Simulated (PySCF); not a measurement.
# Ionisation energy of Ds⁷⁸⁺ by level of theory

Ds⁷⁸⁺ [Ar] 3d10 4s2 4p2 [4p1/2^2, M_J = 0] → Ds⁷⁹⁺ [Ar] 3d10 4s2 4p1 [4p1/2^1, M_J = 1/2], as a difference of total energies. Calculation: PySCF 2.14, in an uncontracted even-tempered set (15 s from 18 bohr⁻², ratio 2.8; 14 p from 23 bohr⁻², ratio 2.8; 9 d from 41 bohr⁻², ratio 2.8; 4 f from 92 bohr⁻², ratio 3); the two-component X2C-1e Hamiltonian. Correlated levels: [Ne] frozen; the 70 highest virtual spinors dropped. "Screened" scales the spin-orbit matrix elements by Boettger's factors to mimic the two-electron term; Breit and QED terms are absent.

| method | ionisation energy (eV) |
| --- | --- |
| GHF (screened spin-orbit) | 7213.4 |
| GMP2 (screened spin-orbit) | 7214.9 |

Breit and QED terms and the two-electron picture change are absent.

The labels give the starting determinants; with spin-orbit coupling the two ends relaxed to ⟨J²⟩ = 0.00, ⟨L²⟩ = 1.57, ⟨S²⟩ = 1.57 and ⟨J²⟩ = 0.75, ⟨L²⟩ = 2.33, ⟨S²⟩ = 1.08.

For comparison: 7230 ± 120 eV (theoretical estimate listed by NIST; NIST Atomic Spectra Database, ionization energies).
